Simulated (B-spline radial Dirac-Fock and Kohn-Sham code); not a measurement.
# Magnetic form factor of the 4f shell of Bk⁴⁷⁺

System: berkelium as Bk⁴⁷⁺ in the configuration [Kr] 4d10 4f4.

Input file task.json (cfg lists n, l and occupation; rrms is the nuclear radius in fm):

```json
{"items": [{
  "Z": 97,
  "q": 47,
  "cfg": [[1, 0, 2], [2, 0, 2], [2, 1, 6], [3, 0, 2], [3, 1, 6], [3, 2, 10], [4, 0, 2], [4, 1, 6], [4, 2, 10], [4, 3, 4]],
  "A": 247,
  "rrms": 5.8153,
  "do": ["scatter"],
  "s": [0.0, 0.05, 0.1, 0.15, 0.2, 0.25, 0.3, 0.35, 0.4, 0.45, 0.5, 0.6, 0.7, 0.8, 0.9, 1.0, 1.1, 1.2, 1.4, 1.6, 1.8, 2.0, 2.5, 3.0, 3.5, 4.0, 5.0, 6.0],
  "pz": [0, 0.1, 0.2, 0.3, 0.4, 0.5, 0.6, 0.8, 1.0, 1.2, 1.4, 1.6, 1.8, 2.0, 2.5, 3.0, 4.0, 5.0, 7.0, 10.0, 15.0, 20.0, 30.0, 40.0, 60.0, 100.0],
  "hv_scatter": [2000, 5000, 20000, 50000, 100000, 200000, 500000, 1000000]
}]}
```

Launch: `python xray_run.py task.json out`

The computed values come from a B-spline atomic structure program: Dirac-Fock orbitals of the configuration average with a finite nucleus. ⟨j_K⟩ is the integral of the 4f radial density with the spherical Bessel function j_K(4πsr), s = sin θ/λ.

Hund's rules give S = 2, L = 6, J = 4 for 4f4, so g = 0.600, and the dipole approximation is F = ⟨j0⟩ + C₂⟨j2⟩ with C₂ = (2 − g)/g = 2.333.

```
s (Å⁻¹)    ⟨j0⟩    ⟨j2⟩    ⟨j4⟩    ⟨j6⟩  F (dipole)
      0  1.0000  0.0000  0.0000  0.0000      1.0000
   0.05  0.9984  0.0007  0.0000  0.0000      0.9999
    0.1  0.9934  0.0026  0.0000  0.0000      0.9996
   0.15  0.9853  0.0059  0.0000  0.0000      0.9990
    0.2  0.9740  0.0104  0.0000  0.0000      0.9981
   0.25  0.9596  0.0160  0.0001  0.0000      0.9970
    0.3  0.9423  0.0228  0.0002  0.0000      0.9955
   0.35  0.9223  0.0306  0.0004  0.0000      0.9936
    0.4  0.8997  0.0393  0.0006  0.0000      0.9913
   0.45  0.8747  0.0488  0.0010  0.0000      0.9885
    0.5  0.8475  0.0590  0.0015  0.0000      0.9851
    0.6  0.7875  0.0809  0.0029  0.0001      0.9764
    0.7  0.7217  0.1041  0.0051  0.0002      0.9646
    0.8  0.6521  0.1274  0.0083  0.0003      0.9495
    0.9  0.5806  0.1500  0.0124  0.0006      0.9305
      1  0.5091  0.1708  0.0175  0.0011      0.9076
    1.1  0.4391  0.1893  0.0237  0.0018      0.8807
    1.2  0.3722  0.2048  0.0307  0.0028      0.8499
    1.4  0.2514  0.2256  0.0469  0.0058      0.7778
    1.6  0.1524  0.2324  0.0645  0.0104      0.6948
```

Radial moments of the shell: ⟨r²⟩ = 0.08940, ⟨r⁴⟩ = 0.01263, ⟨r⁶⟩ = 0.002597 in powers of bohr.
